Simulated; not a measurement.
`[SiH3][SnH]([SiH3])[SiH3]`. Total charge 0; spin multiplicity 1. Sn takes the def2 core potential.

Cartesian coordinates in Å:
```
Si -0.2181 1.4153 -1.9605
Sn -0.1961 -0.5777 -0.3484
Si -1.8424 -0.1690 1.5736
Si 2.1680 -0.9298 0.5783
H 0.7318 1.1942 -3.0833
H -1.5800 1.6239 -2.5203
H 0.1884 2.6455 -1.2302
H -0.6741 -1.9855 -1.1986
H -3.2219 0.0227 1.0520
H -1.8437 -1.3176 2.5182
H -1.4414 1.0557 2.3161
H 2.1966 -2.0765 1.5249
H 2.6026 0.2944 1.3026
H 3.1301 -1.1957 -0.5242
```

**Question.** What are the harmonic wavenumbers in cm⁻¹ at PBE0-D4/def2-TZVP (finite differences of forces, unscaled)? (Estimate.)

**Answer.** Computed: 58, 64, 64, 67, 67, 69, 284, 314, 314, 393, 393, 437, 507, 509, 509, 581, 582, 842, 842, 883, 935, 937, 937, 940, 940, 942, 1907, 2210, 2210, 2214, 2226, 2226, 2226, 2228, 2228, 2229.

**Question.** Is this a minimum?

**Answer.** Yes, all 36 modes are real.

**Question.** Give the ideal-gas thermochemistry at 298.15 K and 1 bar (rigid rotor, harmonic oscillator; point group C3v, symmetry number 3).

**Answer.** Zero-point energy 211.2 kJ/mol; H(298) − E = 243.3 kJ/mol; entropy 444.7 J/(mol·K), of which translation 175.7, rotation 114.3, vibration 154.6; G(298) − E = 110.8 kJ/mol. Modes under 100 cm⁻¹ are hindered rotations or soft bends, so the harmonic entropy is rough.

Wall-clock times of runs on this molecule (14 atoms): PBE0-D4/def2-TZVP relaxation, 28 s; PBE0-D4/def2-TZVP vibrational analysis, 5.6 min. They ran on 4 threads of Arm Neoverse V2. The hosts were shared, and the program was a development build.
